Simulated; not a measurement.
Consider the isomerisation: `CN(C)B(F)F` → `BCC(N)(F)F`.

Calculated with an electronic-structure code (gas phase, PBE0-D4/def2-TZVP geometries, no zero-point term in ΔE). CCSD(T)/CBS adds triple-zeta CCSD(T) − MP2 to the extrapolated MP2 energy (def2 sets, frozen cores). Functionals use def2-TZVPP. B3LYP here is the variant with VWN-RPA as its local correlation; programs differ in this. One conformer a species, not always the lowest.

`CN(C)B(F)F`:

Cartesian coordinates in Å:
```
C -0.152 1.332 0.251
N 0.136 -0.068 0.049
C -0.900 -0.805 -0.633
B 1.320 -0.661 0.480
F 1.564 -1.957 0.282
F 2.264 0.041 1.109
H -0.307 1.840 -0.708
H 0.674 1.816 0.769
H -1.062 1.461 0.849
H -0.609 -1.848 -0.747
H -1.086 -0.385 -1.629
H -1.841 -0.765 -0.073
```

`BCC(N)(F)F`:

```xyz
12

B     1.020    0.716   -1.466
C    -0.035    0.593   -0.324
C    -0.047   -0.699    0.469
N    -0.992   -0.850    1.520
F     1.187   -0.871    1.020
F    -0.252   -1.729   -0.399
H     1.790   -0.158   -1.720
H     1.048    1.728   -2.105
H     0.102    1.436    0.367
H    -1.032    0.758   -0.754
H    -0.854   -0.141    2.228
H    -1.936   -0.783    1.162
```

Task: Is it downhill or uphill in electronic energy at CCSD(T)/CBS, and by how much? (Estimate.)

Result: Computed: Uphill: ΔE = +4.86 eV.

Task: What do these levels give: B3LYP-D4, ωB97M-V, B2PLYP, MP2/def2-TZVPP, SCS-MP2/def2-TZVPP, HF/def2-QZVPP? (Estimate.)

Result: the program gave: B3LYP-D4 4.88, ωB97M-V 4.75, B2PLYP 4.91, MP2/def2-TZVPP 4.99, SCS-MP2/def2-TZVPP 4.93, HF/def2-QZVPP 4.84 eV.

Largest T1 diagnostic among the species: 0.011.

From PBE to PBE0 (25 % exact exchange), in def2-TZVPP and without D4, ΔE moves by +0.05 eV.

Wall times of runs on species here (12 atoms): PBE0-D4/def2-TZVPP single point (2 runs), 2.7 to 3.4 s each; B3LYP-D4/def2-TZVPP single point (2 runs), 3.9 to 5.5 s each; B97M-V/def2-TZVPP single point, 11 s; MP2/def2-QZVPP single point (2 runs), 19 to 32 s each; PBE0-D4/def2-TZVP vibrational analysis, 3.2 min; CCSD(T)/def2-TZVPP single point (2 runs), 3.5 to 5.6 min each. They ran on 4 threads of AMD EPYC 9R14 or Arm Neoverse V1. The hosts were shared with other jobs. The program was a development build.
